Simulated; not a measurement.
Computed with an electronic-structure code on PBE0-D4/def2-TZVP structures; ΔE is electronic, products minus reactants. CCSD(T)/CBS is the MP2 limit (def2-TZVPP, def2-QZVPP) plus CCSD(T) − MP2 in def2-TZVPP, frozen cores. This one scheme is used for every species. Functionals use def2-TZVPP. Elements past krypton have def2 core potentials. For In outer-core shells are correlated without core-valence functions, which leaves a few kJ/mol of doubt a bond. Each species was taken in one conformer, which may not be the lowest.

Consider the formal exchange of groups at the In–Cl bond: `[NH2][In]([Cl])[O][SiH3]` + CH₄ → `[CH3][In]([NH2])[O][SiH3]` + HCl.

`[NH2][In]([Cl])[O][SiH3]`:

```xyz
10

N     2.093    0.599    1.841
In    0.356    0.649    0.856
Cl   -1.442    1.975    1.457
O     0.011   -0.620   -0.605
Si   -1.262   -0.987   -1.560
H     2.346    1.453    2.319
H     2.882    0.268    1.304
H    -0.872   -2.109   -2.454
H    -1.665    0.175   -2.401
H    -2.447   -1.404   -0.757
```

CH₄:

Z-matrix (Å, degrees):
```
C
H 1 1.090
H 1 1.090 2 109.5
H 1 1.090 2 109.5 3 -120.0
H 1 1.090 2 109.5 3 120.0
```

`[CH3][In]([NH2])[O][SiH3]`:

Z-matrix (Å, degrees):
```
C
In 1 2.121
H 1 1.089 2 111.4
H 1 1.090 2 108.6 3 -120.9
H 1 1.090 2 109.0 3 120.9
N 2 2.006 1 137.1 3 -0.6
O 2 2.004 1 114.6 3 172.0
H 6 1.008 2 120.4 1 -28.7
H 6 1.010 2 116.9 1 -166.8
Si 7 1.617 2 136.8 1 179.1
H 10 1.492 7 111.6 2 110.5
H 10 1.491 7 111.0 2 -129.2
H 10 1.499 7 112.0 2 -9.5
```

HCl:

Cartesian coordinates in Å:
```
Cl -0.214 0.313 0.515
H 0.214 -0.313 -0.515
```

Q: Is it downhill or uphill in electronic energy at CCSD(T)/CBS, and by how much? (Estimate.)

A: Computed: Uphill: ΔE = +124.0 kJ/mol.

Q: What do these levels give: PBE-D4, r2SCAN, CAM-B3LYP, RPA@PBE/def2-TZVPP, HF/CBS(def2), CCSD/CBS(def2)? (Best estimate.)

A: the program gave: PBE-D4 121.9, r2SCAN 131.0, CAM-B3LYP 128.9, RPA@PBE/def2-TZVPP 116.8, HF/CBS(def2) 153.2, CCSD/CBS(def2) 125.9 kJ/mol.

Largest T1 diagnostic among the species: 0.014.

From BLYP to BHLYP (50 % exact exchange), in def2-TZVPP and without D4, ΔE moves by +9.6 kJ/mol. In def2-TZVPP, CCSD(T) changes the Hartree–Fock value by −32.2 kJ/mol (the triples alone add −1.9 kJ/mol) and MP2 changes it by −32.0 kJ/mol. Leaving LDA and LC-ωPBE aside and taking each functional with its dispersion term where it has one, the values, not all of them listed here, spread over 15.3 kJ/mol, from PBE-D4 to BHLYP-D4. LDA lies −11.9 kJ/mol from PBE without D4.

Wall-clock times of runs on species here (2 to 13 atoms): BHLYP-D4/def2-TZVPP single point (4 runs), 0.25 to 4.8 s each on 2 to 4 threads, plus one NVIDIA H100 GPU for one of the runs; CCSD(T)/def2-TZVPP single point (4 runs), 0.25 s to 6 min each on 2 to 4 threads, plus one NVIDIA H100 GPU for one of the runs; CCSD(T)/def2-QZVPP single point (2 runs), 0.95 to 4.8 s each on 2 threads; PBE0-D4/def2-TZVP vibrational analysis (4 runs), 1.5 s to 3.5 min each on 2 to 4 threads, plus one NVIDIA H100 GPU for one of the runs. They ran on AMD EPYC 7R13 or Arm Neoverse V1 (where recorded). Some hosts and some GPUs were shared, so the times are rough. The program was a development build.
